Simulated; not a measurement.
**Isomers**

Structures of CH₃BOSi, singlet, relaxed at PBE0-D4/def2-TZVP (vibrations not checked; lower isomers may exist, and structures with a doubtful reference or unclear bonds are left out). Basis: def2-TZVPP; cores frozen in the correlated methods. B3LYP uses VWN-RPA correlation.

(1) Rank them by CCSD(T) energy, lowest first, and give each one's height above the lowest. Links in brackets join atoms within 1.22 times the sum of their covalent radii (1.1 for two metals). (Judge from chemistry; the value comes from the calculation.)
A.
CH₃BOSi ([OH][C]1[BH]2[H][Si]21)
```
7
angstrom
B -0.3594 0.9199 -0.0896
Si -1.2589 -0.9483 -0.5715
C 0.2852 -0.3703 0.0932
O 1.4843 -0.7326 0.5591
H -1.5288 0.7338 -0.5765
H -0.1929 2.0881 0.0497
H 1.5705 -1.6905 0.5356
```
B.
CH₃BOSi ([OH][C]1[BH][SiH]1)
```
7
angstrom
B -0.6697 0.3640 -0.0706
Si 0.3213 0.2107 -1.6505
C 0.6679 -0.3199 -0.0274
O 1.3925 -0.8954 0.9314
H 0.9867 0.1678 -2.9851
H -1.6084 0.6962 0.5728
H 2.2151 -1.2283 0.5580
```
C.
CH₃BOSi ([BH][CH][Si][OH])
```
7
angstrom
B 1.7489 -0.6818 0.4435
Si -0.2688 0.3506 -1.0803
C 0.4459 -0.2757 0.5326
O -1.7881 0.7061 -0.4906
H -2.3790 1.0623 -1.1586
H -0.2579 -0.2447 1.3566
H 2.8611 -0.9944 0.2277
```

(2) Do PBE-D4, r2SCAN-D4, PBE0-D4, B3LYP-D4, wB97M-V, HF, MP2 give the same order? (A judgement: the text doesn't fix the answer.)

No T1 diagnostic of these runs exceeds 0.019.

For scale, one of the runs: CCSD(T)/def2-TZVPP, 177 basis functions, launched by `dft run in.yaml --threads 2 --pin off --events-out ev --progress --plain --max-ram 4352MiB`. Hardware: 2 CPU threads of an Arm Neoverse V2, shared host. Wall time 33 s; peak host memory 1.6 GiB.

## Answers

(1) By the calculation: C (0.0 kJ/mol), A (84.5 kJ/mol), B (154.6 kJ/mol). Heights count from the lowest.

(2) The calculation gives: All do.
